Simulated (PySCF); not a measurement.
All of these have the formula C5H3F2N. Method used: PySCF, TDDFT CAM-B3LYP/def2-SVPD, vertical, gas phase, core orbitals frozen in the response. Geometries: PBE0-D3(BJ)/def2-SVP; one conformer of each isolated species. Triplets are in the Tamm–Dancoff approximation.

Problem. Rank by computed lowest singlet excitation energy, lowest first.
A. 2,3-difluoropyridine (`Fc1ncccc1F`)
B. 2,5-difluoropyridine (`c1c(F)ccc(F)n1`)
C. 2,4-difluoropyridine (`c1c(F)ccnc1F`)
D. 3,5-difluoropyridine (`c1c(F)cncc1F`)

Solution. D (5.08 eV), B (5.27 eV), A (5.42 eV), C (5.66 eV).

```csv
SMILES,S1 (eV),f (S1),first f ≥ 0.01 (nm),α (au),gap (eV),LUMO (eV),S1 mainly
Fc1cncc(F)c1,5.08,0.004,231,62.7,8.70,-0.32,H-1→L (98%)
Fc1ccc(F)nc1,5.27,0.077,235,62.5,8.50,-0.42,H→L (87%)
Fc1cccnc1F,5.42,0.072,229,62.9,8.74,-0.25,H→L (83%)
Fc1ccnc(F)c1,5.66,0.031,219,62.5,9.15,-0.14,H→L (60%)
```

H and L stand for HOMO and LUMO.

Cost: 4 timed runs behind this (TDDFT CAM-B3LYP/def2-SVPD; inputs of 11 atoms) took 1.8 to 3.4 min of wall time each, on one thread (processor not recorded).
